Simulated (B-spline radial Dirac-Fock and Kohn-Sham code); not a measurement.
X-ray scattering factor of Es²²⁺

System: Es²²⁺ in the configuration [Xe] 4f14 5d9.

The computed values come from a B-spline atomic structure program: Dirac-Fock orbitals of the configuration average with a finite nucleus. f₀ is the Fourier transform of the spherical electron density, S the Waller-Hartree incoherent function, and s = sin θ/λ.

```
s (Å⁻¹)      f₀       S
      0  77.000   0.000
   0.05  76.777   0.182
    0.1  76.117   0.717
   0.15  75.042   1.568
    0.2  73.587   2.682
   0.25  71.800   3.997
    0.3  69.734   5.450
   0.35  67.449   6.982
    0.4  65.008   8.550
   0.45  62.469  10.119
    0.5  59.890  11.672
    0.6  54.797  14.698
    0.7  50.032  17.617
    0.8  45.758  20.442
    0.9  42.024  23.159
      1  38.795  25.734
    1.1  35.989  28.133
    1.2  33.517  30.337
    1.4  29.269  34.177
    1.6  25.655  37.421
    1.8  22.557  40.281
      2  19.978  42.895
    2.5  15.662  48.689
      3  13.332  53.537
    3.5  11.662  57.368
      4  10.104  60.280
      5   7.421  64.334
      6   5.776  67.116
```

f₀ starts at the number of electrons, 77, and has fallen to half at s ≈ 1.01 Å⁻¹. The sum of ⟨r²⟩ over the electrons is 12.11 bohr².
